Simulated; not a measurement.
Problem. Bk LXXXV, configuration [Ne] 3s2 3p1. Calculated with a radial shooting solver on a logarithmic mesh with Libxc functionals: non-relativistic Kohn-Sham, TPSS, spin-polarised, spherical densities, point nucleus; open shells are filled with parallel spins first (spin-orbit coupling, left out, can overturn this in heavy ions); meta-GGA in the generalised Kohn-Sham scheme; relativity is left out, which matters for an element this heavy. Some entries of the table are withheld. Estimate them.

orbital,occ.,eigenvalue (eV),r(max) (bohr)
1s up,1,-120401.9,0.01035
1s down,1,-120396.7,0.01035
2s up,1,(1),0.05551
2s down,1,(2),0.05551
2p up,3,-26950.78,(3)
2p down,3,-26945.26,(4)
3s up,1,-11647.77,0.1429
3s down,1,-11625.39,0.1429
3p up,1,-11459.58,(5)
3p down,0,-11437.05,(6)

Solution. 
(1) 2s up eigenvalue (eV): -27450.45
(2) 2s down eigenvalue (eV): -27446.78
(3) 2p up r(max) (bohr): 0.04290
(4) 2p down r(max) (bohr): 0.04291
(5) 3p up r(max) (bohr): 0.1329
(6) 3p down r(max) (bohr): 0.1330

Run time: the run behind this took 0.09 s of wall time on one thread (processor not recorded).
